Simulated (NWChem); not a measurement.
```tsv
	SMILES	formula	geometry optimised at
A	[I][Pb][Cl]	PbICl, singlet	PBE-D3(BJ)/def2-SVP
B	[OH][Ti]([OH])([F])[F]	TiH2O2F2	PBE-D3(BJ)/def2-SVP
C	C1C[SiH2]O1	C2H6OSi	PBE-D3(BJ)/def2-SVP
D	ClI	ICl	PBE-D3(BJ)/def2-SVP
```

**Question.** Rank by dipole moment, lowest first, as NWChem gives it at B97-2/def2-SVP; def2 core potentials past Kr. Flexible species stand in one conformer each, which need not be the lowest.

**Answer.** D (1.48 D), C (1.91 D), B (3.36 D), A (4.39 D)
